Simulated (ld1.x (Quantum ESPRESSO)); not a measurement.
Fe: ultrasoft pseudisation with revPBE, non-relativistic reference atom.

```json
{
 "Element": "iron (Fe)",
 "Generator": "ld1.x (Quantum ESPRESSO) 7.5",
 "Type": "ultrasoft",
 "Functional": "revPBE",
 "Relativity": "non-relativistic",
 "Frozen core": "[Ne]",
 "Valence charge": "16",
 "Reference configuration": "3s2 3p6 3d5 4s0 4p0 (charge +3)",
 "Partial waves": "3s (bound): rcut 1.05, rcutus 1.30 bohr; 4s (bound, empty): rcut 1.05, rcutus 1.30 bohr; 3p (bound): rcut 1.15, rcutus 1.20 bohr; 4p (bound, empty): rcut 1.15, rcutus 1.20 bohr; 3d (bound): rcut 0.95, rcutus 1.25 bohr; 3d channel at -1.5 Ry: rcut 0.95, rcutus 1.25 bohr",
 "Local potential": "all-electron potential smoothed inside 1.10 bohr (lloc = -1)",
 "Core correction": "none",
 "Augmentation charge": "PSQ, radius 0.90 bohr"
}
```

(1) Is a potential produced?

Answers

(1) No. ld1.x (Quantum ESPRESSO) 7.5 stopped with "chargeps: negative rho": the spherical valence density built from the smooth waves and the augmentation charge turned negative at some radius.

Time and hardware: the calculation behind this lasted 0.09 s of wall time on one thread (processor not recorded).
